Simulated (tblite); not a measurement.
Compound: C4H11F3N2Si.
Numbering: `[CH3:1][NH:2][Si@@H:3]([CH3:4])[NH:5][CH2:6][C:7]([F:8])([F:9])[F:10]` (hydrogens: H11, H12, H13 on C1; H14 on N2; H15 on Si3; H16, H17, H18 on C4; H19 on N5; H20, H21 on C6)

Structure used (GFN2-xTB), in Å, numbered top down from 1:
```xyz
21
C4H11F3N2Si angstrom
C      2.8770   -0.5880   -0.2198
N      1.9606   -0.5352    0.8976
Si     0.3933    0.1741    0.8281
C      0.2614    2.0112    0.3458
N     -0.3374   -0.6979   -0.4867
C     -1.5927   -0.3286   -1.0563
C     -2.7823   -0.6822   -0.1618
F     -2.8114    0.0377    0.9684
F     -3.9570   -0.4686   -0.7797
F     -2.7720   -1.9723    0.2054
H      2.3033   -0.7253   -1.1325
H      3.4729    0.3264   -0.3188
H      3.5590   -1.4327   -0.1019
H      2.4536   -0.4503    1.7721
H     -0.1584   -0.0572    2.1664
H      0.5494    2.1784   -0.6894
H      0.9138    2.6183    0.9666
H     -0.7473    2.3905    0.4796
H     -0.2147   -1.6998   -0.4578
H     -1.7580   -0.8335   -2.0154
H     -1.6221    0.7520   -1.2105
```

Computed with GFN2-xTB (tblite): harmonic, unscaled wavenumbers at the GFN2-xTB geometry, gas phase. Against measured fundamentals such values can be off by several per cent, at times by over 20. Modes of hydrogen on silicon can be 10 to 20 % off. One conformer, not necessarily the lowest.

Harmonic wavenumbers (cm⁻¹): 27.2, 40.2, 59.4, 69.8, 131.7, 144.8, 152.5, 167.6, 211.6, 219.4, 279.0, 340.2, 349.0, 418.0, 470.9, 493.7, 517.6, 563.1, 606.7, 630.9, 681.3, 695.5, 777.3, 795.4, 799.4, 832.3, 867.4, 932.3, 1061.0, 1065.5, 1076.3, 1110.6, 1160.2, 1169.4, 1176.9, 1195.8, 1297.5, 1366.5, 1371.3, 1375.6, 1414.5, 1436.0, 1488.1, 1489.4, 1500.6, 1502.3, 2232.2, 2903.9, 2928.7, 2968.0, 2991.7, 3025.7, 3039.0, 3041.6, 3047.1, 3440.1, 3466.5.

A = 2198, B = 569.8, C = 528.6 MHz; mass 172.064 u (most abundant isotopes); point group C1, symmetry number 1.

**Question.** What is the zero-point energy?

**Answer.** Half the sum of the wavenumbers: 34308 cm⁻¹ = 410.42 kJ/mol.

**Question.** What is S at 298.15 K and 1 bar for an ideal gas of classical rigid rotors and harmonic oscillators?

**Answer.** Translation 173.06, rotation 127.88, vibration 189.30: S = 490.2 J/(mol K).

**Question.** And Cp and H(298.15 K) − H(0)?

**Answer.** Cp = 203.75 J/(mol K), of which vibrations give 170.50 (their classical limit is 57 R = 473.9); H(298.15 K) − H(0) = 37.63 kJ/mol without the zero-point energy, 27.71 from vibrations.

**Question.** Which modes carry the vibrational entropy at 298.15 K?

**Answer.** 27.2 cm⁻¹: 25.20; 40.2 cm⁻¹: 21.96; 59.4 cm⁻¹: 18.73; 69.8 cm⁻¹: 17.40; 131.7 cm⁻¹: 12.22; 144.8 cm⁻¹: 11.46 J/(mol K); the other 51 give 82.31 together.

**Question.** How do the functions run with temperature in this model?

**Answer.** 
```csv
T (K),S (J/(mol K)),Cp (J/(mol K)),H − H(0) (kJ/mol),G − H(0) (kJ/mol),ln q(vib)
150,378.1,130.1,12.83,-43.89,5.75
250,456.4,180.5,28.37,-85.74,9.76
400,556.6,248.7,60.73,-161.90,15.31
600,670.9,315.3,117.59,-284.97,22.13
900,811.7,377.6,222.34,-508.15,31.29
```

q(vib) and H(0) count from the zero-point level.

Hindered rotation and anharmonicity are outside this model. Other conformers, if any are populated, would add a mixing term that is left out. The structure is chiral; the term R ln 2 for an equal mix with its mirror image is left out.

The run took 1.7 s of wall time on Intel Xeon Platinum 8259CL at 2.50 GHz, one thread, shared host. This covers the Hessian and the dipole derivatives.
